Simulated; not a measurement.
A set of 12 reactions (substitution), with CCSD(T)/CBS values in kJ/mol:

```json
{"reaction": "`N=C(Br)CF` + `N=CF` → `F/C=N\\CF` + `N=CBr`", "ΔE": "36.6"}
{"reaction": "`C[S][Ga]([OH])[F]` + `N[SiH2]F` → `CN[SiH2]F` + `[OH][Ga]([F])[SH]`", "ΔE": "24.5"}
{"reaction": "`O=CCC(=O)c1ccccc1` + CH₃OH → `COC(=O)CC=O` + `c1ccccc1`", "ΔE": "-39.7"}
{"reaction": "`CC1(F)CC1` + `C#CO` → `C#COC` + `FC1CC1`", "ΔE": "63.2"}
{"reaction": "`F[SiH2]C1(F)CO1` + H₂S → `FC1(S)CO1` + `F[SiH3]`", "ΔE": "37.6"}
{"reaction": "`CCCCC(C)O` + `[O]=[W]([OH])([OH])=[S]` → `C[O][W](=[O])([OH])=[S]` + `CCCC(C)O`", "ΔE": "42.5"}
{"reaction": "`N=C(Br)CF` + `C[SiH2]O` → `C[SiH2]OCF` + `N=CBr`", "ΔE": "36.8"}
{"reaction": "`C#CCOC=O` + `[SiH3][TeH]` → `O=C[Te][SiH3]` + `C#CCO`", "ΔE": "40.7"}
{"reaction": "`CC1(F)CC1` + HI → `CC1(I)CC1` + H–F", "ΔE": "-40.1"}
{"reaction": "`CCC(C)=N` + `CCC(C)C(=O)O` → `CCC(C)C(=O)OC` + `CC(C)=N`", "ΔE": "37.6"}
{"reaction": "`CCCCS(C)(=O)=O` + HI → `CCCI` + `CS(C)(=O)=O`", "ΔE": "-3.6"}
{"reaction": "`CCCc1ccccc1` + `[AlH2][SH]` → `CCC[S][AlH2]` + `c1ccccc1`", "ΔE": "24.6"}
```

Computed with an electronic-structure code on PBE0-D4/def2-TZVP structures; ΔE is electronic, products minus reactants. CBS: MP2 limit from def2 TZ/QZ plus the TZ coupled-cluster correction, frozen cores. This one scheme is used for every species. DFT in def2-TZVPP. B3LYP here is the variant with VWN-RPA as its local correlation; programs differ in this. def2 core potentials past Kr. For Br, Ga, I, Te, W outer-core shells are correlated without core-valence functions, which leaves a few kJ/mol of doubt a bond. Scalar relativity is left out up to krypton. One conformer a species, not always the lowest.

(1) Give the mean, mean absolute and largest difference (level minus CCSD(T)/CBS, kJ/mol) for: r2SCAN-D4, ωB97X-V, B2PLYP, PBE, r2SCAN, PBE0, B3LYP, MP2/def2-TZVPP, SCS-MP2/def2-TZVPP, CCSD/def2-TZVPP, HF/def2-QZVPP, MP2/def2-QZVPP, HF/CBS(def2), MP2/CBS(def2). (Best estimate.)

The largest T1 diagnostic in the set is 0.023, for `[O]=[W]([OH])([OH])=[S]` (customary mark 0.02).

CCSD(T)/CBS is a level of theory with its own doubt, and the functionals carry their triple-zeta basis error, so these figures describe this set and don't rank the functionals.

## Answers

(1) The program gave:
```
             level  mean  mean absolute  largest
         r2SCAN-D4   0.2            4.5     24.7
           ωB97X-V   0.8            8.1     27.1
            B2PLYP  -2.1            5.9     19.5
               PBE  -3.0            7.2     25.2
            r2SCAN  -0.5            5.0     26.4
              PBE0  -1.0            5.6     24.5
             B3LYP  -3.6            9.6     34.8
    MP2/def2-TZVPP   0.5            3.5    -13.0
SCS-MP2/def2-TZVPP  -0.8            2.8      6.3
   CCSD/def2-TZVPP   1.3            5.3     14.7
     HF/def2-QZVPP  -2.2           14.9     44.7
    MP2/def2-QZVPP  -0.1            4.1    -18.1
      HF/CBS(def2)  -2.3           14.9     44.6
     MP2/CBS(def2)  -0.3            5.4    -21.5
```

Wall-clock times of runs on species here (2 to 21 atoms): PBE0-D4/def2-TZVPP single point (43 runs), 0.15 to 20 s each on 2 to 4 threads, plus one NVIDIA H100 GPU for 7 of the runs; r2SCAN-D4/def2-TZVPP single point (43 runs), 0.45 to 26 s each on 2 to 4 threads, plus one NVIDIA H100 GPU for 7 of the runs; CCSD(T)/def2-QZVPP single point (12 runs), 0.75 s to 5.7 min each on 2 to 4 threads, plus one NVIDIA H100 GPU for 4 of the runs; MP2/def2-QZVPP single point (31 runs), 4.9 s to 2.3 min each on 2 to 4 threads, plus one NVIDIA H100 GPU for 8 of the runs; CCSD(T)/def2-TZVPP single point (43 runs), 0.25 s to 31 min each on 2 to 4 threads, plus one NVIDIA H100 GPU for 10 of the runs; PBE0-D4/def2-TZVP vibrational analysis (28 runs), 1.2 s to 5.3 min each on 2 to 4 threads. They ran on various AMD EPYC, Arm Neoverse and Intel Xeon processors (where recorded). Some hosts and some GPUs were shared with other jobs. The program was a development build.
